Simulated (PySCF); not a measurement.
This PySCF input asks for the NMR shieldings of `O=C1O[SiH2][C@](OC)(F)[SiH2]1`, C$_{3}$H$_{7}$FO$_{3}$Si$_{2}$; the geometry comes from GFN2-xTB.

```python
import basis_set_exchange as bse
import numpy as np
from pyscf import gto, dft
from pyscf.prop import nmr

atoms = """
C    -2.334105   -0.455235   -0.829382
O    -1.043925   -0.997627   -0.622109
C    -0.255769   -0.325022    0.296844
F    -0.894388   -0.402909    1.568120
Si    0.158857    1.544793   -0.032087
O     1.781418    1.519202    0.203568
C     2.514379    0.404833    0.445576
O     3.695549    0.485690    0.623080
Si    1.455593   -1.214131    0.451665
H    -2.924675   -0.493961    0.089650
H    -2.271506    0.584199   -1.169323
H    -2.802567   -1.072059   -1.592756
H    -0.035704    1.907329   -1.429349
H    -0.407346    2.396606    0.999089
H     1.603946   -1.887992    1.734569
H     1.752645   -1.984772   -0.748564
"""
names = dict.fromkeys(["C", "O", "F", "Si", "H"], "pcSseg-1")
basis = {el: gto.basis.parse(bse.get_basis(n, elements=[el], fmt="nwchem")) for el, n in names.items()}
mol = gto.M(atom=atoms, basis=basis, charge=0, verbose=0)
mf = dft.RKS(mol, xc="PBE0")
mf.grids.level = 2
mf.grids.alignment = dft.numint.BLKSIZE   # the property module wants whole blocks of grid points
mf.conv_tol = 1e-9
mf.kernel()

calc = nmr.RKS(mf)   # GIAO
C = mf.mo_coeff
Co = C[:, mf.mo_occ > 0]
resp = mf.gen_response(singlet=True, hermi=2)
def vind(x):   # induced exchange potential for any number of trial vectors
    d = np.einsum("pi,xij,qj->xpq", C, 2 * x.reshape(-1, C.shape[1], Co.shape[1]), Co, optimize=True)
    return np.einsum("xpq,pi,qj->xij", resp(d - d.transpose(0, 2, 1)), C, Co, optimize=True).ravel()
mo1, _ = nmr.rhf.solve_mo1(calc, with_cphf=vind)
sigma = calc.kernel(mo1)
for i, s in enumerate(sigma):   # ppm
    w = np.linalg.eigvalsh((s + s.T) / 2)
    print("%2d %-2s iso %8.1f  s11 %8.1f  s22 %8.1f  s33 %8.1f" % (i, mol.atom_pure_symbol(i), w.mean(), *w))
```

**Question.** What are the results?

**Answer.** 
```
 0 C  iso    128.6  s11     91.9  s22    111.3  s33    182.7
 1 O  iso    249.1  s11    164.2  s22    272.5  s33    310.5
 2 C  iso     53.3  s11     43.2  s22     49.2  s33     67.5
 3 F  iso    344.8  s11    224.3  s22    362.7  s33    447.4
 4 Si iso    363.6  s11    338.2  s22    354.2  s33    398.3
 5 O  iso     90.1  s11   -161.2  s22    202.4  s33    229.1
 6 C  iso      4.2  s11   -104.2  s22     55.7  s33     60.9
 7 O  iso   -236.9  s11   -661.8  s22   -308.4  s33    259.4
 8 Si iso    415.3  s11    355.0  s22    432.0  s33    458.8
 9 H  iso     27.6  s11     23.4  s22     26.2  s33     33.1
10 H  iso     28.7  s11     25.0  s22     27.4  s33     33.8
11 H  iso     27.8  s11     23.8  s22     25.7  s33     33.9
12 H  iso     26.2  s11     22.5  s22     25.5  s33     30.7
13 H  iso     26.3  s11     23.1  s22     25.0  s33     30.9
14 H  iso     27.4  s11     24.1  s22     25.7  s33     32.3
15 H  iso     27.4  s11     24.0  s22     26.0  s33     32.2
```

These numbers come from an equivalent density-fitted implementation of the same equations, which agrees with the script to about 0.01 ppm for H and up to a few tenths of a ppm for heavy atoms, so last digits may differ.

**Question.** Turn these shieldings into chemical shifts. Shifts are taken against calculated references (same method and geometry level): TMS for 13C (σ = 186.93 ppm) and 29Si (σ = 349.16 ppm) and 1H (σ = 31.72 ppm); H2O for 17O (σ = 336.08 ppm); 19F (σ = 170.95 ppm) against CFCl3.

**Answer.** Averaging equivalent atoms: C 6: 182.8; C 2: 133.6; C 0: 58.3; O 7: 573.0; O 5: 245.9; O 1: 87.0; F 3: -173.9; Si 4: -14.4; Si 8: -66.1; H 12: 5.47; H 13: 5.40; H 14: 4.34; H 15: 4.30; H 9/10/11: 3.68 ppm. Unscaled 19F shifts against computed CFCl3 carry errors that often reach 10 to 50 ppm. Unscaled 17O shifts of doubly bonded oxygen tend to come out too high, by tens of ppm or more. Experimental scales use liquid or dissolved standards, which lie at an offset from isolated H2O (liquid H2O: subtract about 36 ppm).

Size and cost of the density-fitted run: 202 basis functions, 39 s wall time on 1 thread of an Arm Neoverse V1, shared host; peak memory 0.91 GiB.
